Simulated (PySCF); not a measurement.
Compound: C2H12GeOSi2.
Bonds: C1–C2, C2–O3, O3–Si4, Si4–Si5, Si5–Ge6. Hydrogens: H7, H8, H9 on C1; H10, H11 on C2; H12, H13 on Si4; H14, H15 on Si5; H16, H17, H18 on Ge6.

The calculation used PBE0-D3(BJ)/def2-SVP geometry optimisation, gas phase (PySCF 2.14.0).

Question: Give the optimised bond lengths and angles.

Answer: 
```
                     bond  length (Å)   order
                    C1–C2       1.510  single
                    C2–O3       1.409  single
                   O3–Si4       1.673  single
                  Si4–Si5       2.345  single
                  Si5–Ge6       2.385  single
      C1–H7, C1–H8, C1–H9       1.100  single
           C2–H10, C2–H11       1.108  single
         Si4–H12, Si4–H13       1.500  single
         Si5–H14, Si5–H15       1.497  single
Ge6–H16, Ge6–H17, Ge6–H18       1.540  single
```

Bonds in one row agree within 0.01 Å and their mean is given. Orders are formal, as drawn. A selection of angles:
```
      angle  degrees
   C2–C1–H7    110.8
   C2–C1–H8    110.4
   H7–C1–H8    108.6
   H8–C1–H9    108.1
   C1–C2–O3    109.3
  C1–C2–H10    110.2
  O3–C2–H10    110.2
 H10–C2–H11    106.7
  C2–O3–Si4    125.0
 O3–Si4–Si5    102.4
 O3–Si4–H12    110.5
Si5–Si4–H12    113.2
H12–Si4–H13    107.3
Si4–Si5–Ge6    105.2
Si4–Si5–H14    111.5
Ge6–Si5–H14    110.6
Ge6–Si5–H15    110.2
H14–Si5–H15    108.1
Si5–Ge6–H16    110.6
Si5–Ge6–H17    110.1
H16–Ge6–H17    108.4
H17–Ge6–H18    109.3
```

Dihedral angles: C1–C2–O3–Si4 -178° (antiperiplanar); C2–O3–Si4–Si5 -178° (antiperiplanar); O3–Si4–Si5–Ge6 -4° (synperiplanar). The mirror-image conformer, all signs reversed, is as good.

Ge6 (germanium bonded to Si and 3 H) is tetrahedral (angles from 108.4° to 110.6°). Si5 (SiH2 silicon) is distorted tetrahedral (angles from 105.2° to 111.5°). Si4 (oxygen-bound silicon) is distorted tetrahedral (angles from 102.4° to 113.2°). O3 (silyl ether oxygen) is bent (angle 125.0°).

Point group: near Cs, missed by 0.22 Å at most; the miss may be what the optimiser left on a soft mode. Whether it is a minimum is left open (no frequencies). One conformer, not necessarily the lowest.

The run took 4.6 min of wall time on one thread, Arm Neoverse V1 (aarch64), shared host with 32 logical CPUs at a one-minute load of 36, and the process peaked at 0.75 GiB of memory. This is the geometry optimisation.
